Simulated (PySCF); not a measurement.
C2H6Mg, triplet, at a GFN2-xTB geometry (such geometries of metal compounds can be far from the true shape) (a higher spin typed on purpose: for a closed-shell molecule this is an excited state); PBE/6-31+G*, IEF-PCM(acetonitrile) (PySCF).

PySCF was given this input:
```python
from pyscf import gto, scf, dft, solvent

mol = gto.Mole()
mol.atom = '''
    Mg    0.00168005   -0.01720061   -0.00109111
    C     1.77239683    0.27532231   -1.45807619
    H     2.44664159   -0.56179505   -1.31161975
    H     2.23406619    1.22110216   -1.19439965
    H     1.35438962    0.29144693   -2.45907497
    C    -1.77426888   -0.25615597    1.45929199
    H    -2.27627074   -1.18248536    1.20097253
    H    -2.41275466    0.60833523    1.31044875
    H    -1.35500031   -0.28519463    2.45947159
'''
mol.basis = '6-31+g*'
mol.spin = 2
mol.verbose = 4
mol.build()

mf = dft.UKS(mol)
mf.xc = 'pbe'
mf = mf.PCM()
mf.with_solvent.method = 'IEF-PCM'
mf.with_solvent.eps = 35.688
mf.with_solvent.vdw_scale = 1.0
mf.kernel()
```

Q: Write the output that PySCF gives for this input, abridged.

A: 
```
PySCF version 2.14.0

[INPUT] verbose = 4
[INPUT] num. atoms = 9
[INPUT] num. electrons = 30
[INPUT] charge = 0
[INPUT] spin (= nelec alpha-beta = 2S) = 2
[INPUT] symmetry False subgroup None
[INPUT] Mole.unit = angstrom
[INPUT] Symbol           X                Y                Z      unit          X                Y                Z       unit  Magmom
[INPUT]  1 Mg     0.001680050000  -0.017200610000  -0.001091110000 AA    0.003174834376  -0.032504442075  -0.002061899072 Bohr   0.0
[INPUT]  2 C      1.772396830000   0.275322310000  -1.458076190000 AA    3.349344592747   0.520283761883  -2.755364667849 Bohr   0.0
[INPUT]  3 H      2.446641590000  -0.561795050000  -1.311619750000 AA    4.623482530070  -1.061638782636  -2.478602107070 Bohr   0.0
[INPUT]  4 H      2.234066190000   1.221102160000  -1.194399650000 AA    4.221773243251   2.307548652515  -2.257088221776 Bohr   0.0
[INPUT]  5 H      1.354389620000   0.291446930000  -2.459074970000 AA    2.559425447754   0.550754877545  -4.646978213073 Bohr   0.0
[INPUT]  6 C     -1.774268880000  -0.256155970000   1.459291990000 AA   -3.352882254539  -0.484064628472   2.757662196872 Bohr   0.0
[INPUT]  7 H     -2.276270740000  -1.182485360000   1.200972530000 AA   -4.301528283961  -2.234573476708   2.269509164826 Bohr   0.0
[INPUT]  8 H     -2.412754660000   0.608335230000   1.310448750000 AA   -4.559445513168   1.149586976624   2.476389237779 Bohr   0.0
[INPUT]  9 H     -1.355000310000  -0.285194630000   2.459471590000 AA   -2.560579484601  -0.538939742897   4.647727716249 Bohr   0.0

nuclear repulsion = 74.5595564838904
number of shells = 38
number of NR pGTOs = 141
number of NR cGTOs = 70
basis = 6-31+g*
ecp = {}

******** <class 'pyscf.solvent._attach_solvent.PCMUKS'> ********
method = PCMUKS
initial guess = minao
damping factor = 0
level_shift factor = 0
DIIS = <class 'pyscf.scf.diis.CDIIS'>
diis_start_cycle = 1
diis_space = 8
diis_damp = 0
SCF conv_tol = 1e-09
SCF conv_tol_grad = None
SCF max_cycles = 50
direct_scf = True
direct_scf_tol = 1e-13
number electrons alpha = 16  beta = 14
XC library pyscf.dft.libxc version 7.1.2
    S. Lehtola, C. Steigemann, M. J. T. Oliveira, and M. A. L. Marques,  SoftwareX 7, 1–5 (2018)
XC functionals = pbe
    J. P. Perdew, K. Burke, and M. Ernzerhof,  Phys. Rev. Lett. 77, 3865 (1996)
    J. P. Perdew, K. Burke, and M. Ernzerhof,  Phys. Rev. Lett. 78, 1396 (1997)
    J. P. Perdew, K. Burke, and M. Ernzerhof,  Phys. Rev. Lett. 77, 3865 (1996)
    J. P. Perdew, K. Burke, and M. Ernzerhof,  Phys. Rev. Lett. 78, 1396 (1997)
radial grids:
    Treutler-Ahlrichs [JCP 102, 346 (1995); DOI:10.1063/1.469408] (M4) radial grids

becke partition: Becke, JCP 88, 2547 (1988); DOI:10.1063/1.454033
pruning grids: <function nwchem_prune>
grids dens level: 3
symmetrized grids: False
atomic radii adjust function: <function treutler_atomic_radii_adjust>
small_rho_cutoff = 0
******** <class 'pyscf.solvent.pcm.PCM'> (In testing) ********

WARN: PCM is an experimental feature. It is still in testing.
Features and APIs may be changed in the future.

lebedev_order = 29 (302 grids per sphere)
eps = 35.688
frozen = False
Set gradient conv threshold to 3.16228e-05
tot grids = 105664
PCM E_diel = -0.00604376839137144
Solvent Energy = -0.00604376839137144
init E= -279.334182765811

PCM E_diel = -0.0254275835441627
Solvent Energy = -0.0254275835441627
cycle= 1 E= -279.433676548865  delta_E= -0.0995  |g|= 0.351  |ddm|= 2.06

PCM E_diel = -0.0248714055720418
Solvent Energy = -0.0248714055720418
cycle= 2 E= -279.309501573345  delta_E= 0.124  |g|= 0.557  |ddm|= 1.64

PCM E_diel = -0.0181417578070418
Solvent Energy = -0.0181417578070418
cycle= 3 E= -279.508624762249  delta_E= -0.199  |g|= 0.0189  |ddm|= 1.13

PCM E_diel = -0.0190375102615411
Solvent Energy = -0.0190375102615411
cycle= 4 E= -279.508903867805  delta_E= -0.000279  |g|= 0.00507  |ddm|= 0.131

PCM E_diel = -0.0186616716207035
Solvent Energy = -0.0186616716207035
cycle= 5 E= -279.508919934919  delta_E= -1.61e-05  |g|= 0.00454  |ddm|= 0.0364

PCM E_diel = -0.0186504168512773
Solvent Energy = -0.0186504168512773
cycle= 6 E= -279.508927165867  delta_E= -7.23e-06  |g|= 0.00409  |ddm|= 0.0145

PCM E_diel = -0.0186543073530015
Solvent Energy = -0.0186543073530015
cycle= 7 E= -279.508948628332  delta_E= -2.15e-05  |g|= 0.000567  |ddm|= 0.0216

PCM E_diel = -0.018701752494716
Solvent Energy = -0.018701752494716
cycle= 8 E= -279.508957455808  delta_E= -8.83e-06  |g|= 0.000497  |ddm|= 0.021

PCM E_diel = -0.018953451138343
Solvent Energy = -0.018953451138343
cycle= 9 E= -279.508981461779  delta_E= -2.4e-05  |g|= 0.000352  |ddm|= 0.0712

PCM E_diel = -0.0195424886558098
Solvent Energy = -0.0195424886558098
cycle= 10 E= -279.508993164966  delta_E= -1.17e-05  |g|= 0.0002  |ddm|= 0.112

PCM E_diel = -0.0193547757734715
Solvent Energy = -0.0193547757734715
cycle= 11 E= -279.508993762024  delta_E= -5.97e-07  |g|= 7.52e-05  |ddm|= 0.0383

PCM E_diel = -0.0194506503871276
Solvent Energy = -0.0194506503871276
cycle= 12 E= -279.508994186507  delta_E= -4.24e-07  |g|= 1.5e-05  |ddm|= 0.0176

PCM E_diel = -0.0194391329970581
Solvent Energy = -0.0194391329970581
cycle= 13 E= -279.508994195285  delta_E= -8.78e-09  |g|= 1.73e-06  |ddm|= 0.00229

PCM E_diel = -0.0194402291443566
Solvent Energy = -0.0194402291443566
cycle= 14 E= -279.508994195319  delta_E= -3.37e-11  |g|= 8.95e-07  |ddm|= 0.000207

PCM E_diel = -0.0194402286395039
Solvent Energy = -0.0194402286395039
Extra cycle  E= -279.508994195337  delta_E= -1.81e-11  |g|= 7.41e-07  |ddm|= 3.61e-05
converged SCF energy = -279.508994195337  <S^2> = 2.0041175  2S+1 = 3.0027438
```
